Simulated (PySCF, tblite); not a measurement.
Isomers of C8H11NSi, one GFN2-xTB conformer each. Single-point energies are computed at PBE0/pcSseg-1 (PySCF, gas phase, no added dispersion term), electronic only.

| SMILES | GFN2-xTB relative energy (kJ/mol) |
| --- | --- |
| N#CCC1=C[SiH2][C@H]2C[C@@H]1C2 | 110.0 |
| C=CC/C=C/C(C#N)=C\[SiH3] | 233.2 |
| c1ccc([C@@H]2CC[SiH2]2)nc1 | 0.3 |
| C/C=C(\[SiH3])c1ccccn1 | 0.0 |
| C#CCC[Si@H]1C[C@H](C#N)C1 | 281.8 |
| c1cc([C@H]2CC[SiH2]2)ccn1 | 4.2 |
| C#C[Si@]1(C)C[C@@H](CC#N)C1 | 292.7 |

Conformers: `[N:1]#[C:2][CH2:3][C:4]1=[CH:5][SiH2:6][C@H:7]2[CH2:8][C@@H:9]1[CH2:10]2` with C2–C3–C4–C5 119°; `[CH2:1]=[CH:2][CH2:3]/[CH:4]=[CH:5]/[C:6]([C:7]#[N:8])=[CH:9]\[SiH3:10]` with C1–C2–C3–C4 -123°, C2–C3–C4–C5 117°, C4–C5–C6–C7 2°; `[cH:1]1[cH:2][cH:3][c:4]([C@@H:5]2[CH2:6][CH2:7][SiH2:8]2)[n:9][cH:10]1` with C3–C4–C5–C6 -133°, C4–C5–C6–C7 -131°, C5–C6–C7–Si8 12°, C6–C7–Si8–C5 -10°, C4–C5–Si8–C7 128°; `[CH3:1]/[CH:2]=[C:3](\[SiH3:4])[c:5]1[cH:6][cH:7][cH:8][cH:9][n:10]1` with C2–C3–C5–C6 -5°; `[CH:1]#[C:2][CH2:3][CH2:4][Si@H:5]1[CH2:6][C@H:7]([C:8]#[N:9])[CH2:10]1` with C2–C3–C4–Si5 61°, C3–C4–Si5–C6 -174°; `[cH:1]1[cH:2][c:3]([C@H:4]2[CH2:5][CH2:6][SiH2:7]2)[cH:8][cH:9][n:10]1` with C2–C3–C4–C5 140°; `[CH:1]#[C:2][Si@:3]1([CH3:4])[CH2:5][C@@H:6]([CH2:7][C:8]#[N:9])[CH2:10]1` with C5–C6–C7–C8 57°, C2–Si3–C5–C6 -101°, Si3–C5–C6–C7 -133°, C5–C6–C10–Si3 10°, C2–Si3–C10–C6 101°.

Task: What does PBE0/pcSseg-1 give for the same structures?

Result: 
```json
{"SMILES": "c1ccc([C@@H]2CC[SiH2]2)nc1", "PBE0/pcSseg-1 E (Eh)": "-655.07881", "PBE0/pcSseg-1 (kJ/mol)": "0.0", "GFN2-xTB (kJ/mol)": "0.3", "point group": "C1"}
{"SMILES": "C/C=C(\\[SiH3])c1ccccn1", "PBE0/pcSseg-1 E (Eh)": "-655.07338", "PBE0/pcSseg-1 (kJ/mol)": "14.2", "GFN2-xTB (kJ/mol)": "0.0", "point group": "near Cs"}
{"SMILES": "c1cc([C@H]2CC[SiH2]2)ccn1", "PBE0/pcSseg-1 E (Eh)": "-655.07330", "PBE0/pcSseg-1 (kJ/mol)": "14.5", "GFN2-xTB (kJ/mol)": "4.2", "point group": "C1"}
{"SMILES": "N#CCC1=C[SiH2][C@H]2C[C@@H]1C2", "PBE0/pcSseg-1 E (Eh)": "-655.04068", "PBE0/pcSseg-1 (kJ/mol)": "100.1", "GFN2-xTB (kJ/mol)": "110.0", "point group": "C1"}
{"SMILES": "C#C[Si@]1(C)C[C@@H](CC#N)C1", "PBE0/pcSseg-1 E (Eh)": "-655.02648", "PBE0/pcSseg-1 (kJ/mol)": "137.4", "GFN2-xTB (kJ/mol)": "292.7", "point group": "near Cs"}
{"SMILES": "C=CC/C=C/C(C#N)=C\\[SiH3]", "PBE0/pcSseg-1 E (Eh)": "-655.00608", "PBE0/pcSseg-1 (kJ/mol)": "191.0", "GFN2-xTB (kJ/mol)": "233.2", "point group": "C1"}
{"SMILES": "C#CCC[Si@H]1C[C@H](C#N)C1", "PBE0/pcSseg-1 E (Eh)": "-654.99697", "PBE0/pcSseg-1 (kJ/mol)": "214.9", "GFN2-xTB (kJ/mol)": "281.8", "point group": "C1"}
```

GFN2-xTB puts C/C=C(\[SiH3])c1ccccn1 lowest instead; measured from each level's own lowest isomer, the values differ by up to 155.3 kJ/mol (C#C[Si@]1(C)C[C@@H](CC#N)C1: 292.7 against 137.4). As drawn, the lowest has an aromatic ring, which the highest lacks; the highest has a C≡N group and a C≡C bond, which the lowest lacks. Neighbours about 10 kJ/mol apart or less (C/C=C(\[SiH3])c1ccccn1 and c1cc([C@H]2CC[SiH2]2)ccn1) can change places with a better method, another conformer or zero-point energy.

Task: Which frontier levels, dipoles and rotational constants go with these structures?

Result: 
| SMILES | HOMO (eV, PBE0/pcSseg-1) | LUMO (eV) | dipole (D) | A, B, C (MHz) |
| --- | --- | --- | --- | --- |
| c1ccc([C@@H]2CC[SiH2]2)nc1 | -6.87 | -0.69 | 1.45 | 2843, 696.4, 673.1 |
| C/C=C(\[SiH3])c1ccccn1 | -6.78 | -1.34 | 3.10 | 2176, 798.0, 590.5 |
| c1cc([C@H]2CC[SiH2]2)ccn1 | -7.15 | -0.62 | 3.25 | 2755, 692.2, 661.1 |
| N#CCC1=C[SiH2][C@H]2C[C@@H]1C2 | -7.62 | -0.66 | 3.52 | 2254, 810.0, 716.4 |
| C#C[Si@]1(C)C[C@@H](CC#N)C1 | -7.80 | -0.14 | 3.40 | 2222, 698.7, 594.2 |
| C=CC/C=C/C(C#N)=C\[SiH3] | -7.27 | -2.12 | 3.59 | 1386, 558.2, 422.4 |
| C#CCC[Si@H]1C[C@H](C#N)C1 | -7.97 | 0.11 | 5.08 | 2456, 598.4, 519.0 |

Task: What happens when harmonic zero-point energies from GFN2-xTB frequencies are added?

Result: 
```
                        SMILES  ZPE (kJ/mol)  electronic (kJ/mol)  with ZPE (kJ/mol)
    c1ccc([C@@H]2CC[SiH2]2)nc1         430.8                  0.0                0.0
        C/C=C(\[SiH3])c1ccccn1         419.2                 14.2                2.6
     c1cc([C@H]2CC[SiH2]2)ccn1         431.6                 14.5               15.2
N#CCC1=C[SiH2][C@H]2C[C@@H]1C2         432.0                100.1              101.4
   C#C[Si@]1(C)C[C@@H](CC#N)C1         431.2                137.4              137.7
      C=CC/C=C/C(C#N)=C\[SiH3]         409.8                191.0              169.9
     C#CCC[Si@H]1C[C@H](C#N)C1         426.7                214.9              210.8
```

The zero-point energies span 22.2 kJ/mol. The order is unchanged.

Wall time of the runs with 21 atoms in the input: PBE0/pcSseg-1 NMR shielding in PySCF (7 runs), 64 s to 3.4 min each. They ran on one thread of various Arm Neoverse and Intel Xeon processors. Each time covers all that its run computed. The hosts were shared with other jobs.
